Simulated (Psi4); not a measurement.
The Psi4 input:
```
memory 2 GB

molecule mol {
0 2
C    -0.480854    0.337057    0.028066
O     0.546855   -0.240731   -0.022264
H    -1.489715   -0.096492    0.009715
}

set {
  basis sto-3g
  reference uhf
}

energy('ccsd')
print_variables()
```

Problem. What does this run give for the MP2 correlation energy, number of basis functions, total energy?

Solution. 
```json
{
 "MP2 correlation energy": "-0.0972 Eh",
 "number_of_basis_functions": "11",
 "total_energy": "-111.8636 Eh"
}
```

These values belong to the state on which the SCF converged, which isn't shown to be the lowest. Its UHF reference is strongly spin-contaminated (⟨S²⟩ = 0.92, well above the value of a pure doublet), which affects the MP2 correlation energy in particular.
